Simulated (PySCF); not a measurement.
# Electron correlation in I⁴⁵⁺ (iodine, charge +45)

[He] 2s2 2p4, high-spin 3P determinant. Calculation: PySCF 2.14, in an uncontracted even-tempered set (15 s from 20 bohr⁻², ratio 2.5; 9 p from 26 bohr⁻², ratio 2.5; 5 d from 110 bohr⁻², ratio 2.7; 4 f from 160 bohr⁻², ratio 2.7); the non-relativistic Hamiltonian (point nucleus). Frozen: nothing; 8 electrons correlated; the 10 highest virtual orbitals of each spin left out.

```tsv
level	correlation energy (mhartree)
CCSD	-263.81
(T)	-0.05
CCSD(T)	-263.86
```

Diagnostics: T1 = 4.9e-05, D1 = 0.0002, largest double amplitude 0.004.

Question: Is a single reference adequate?

Answer: Yes, within this model without spin-orbit coupling: T1 lies below 0.03 and no double amplitude reaches 0.07.

At this charge a non-relativistic calculation is a model, useful for the Z dependence of the correlation energy.

Spin-orbit coupling is strong in this species, so the high-spin LS determinant is a model state.
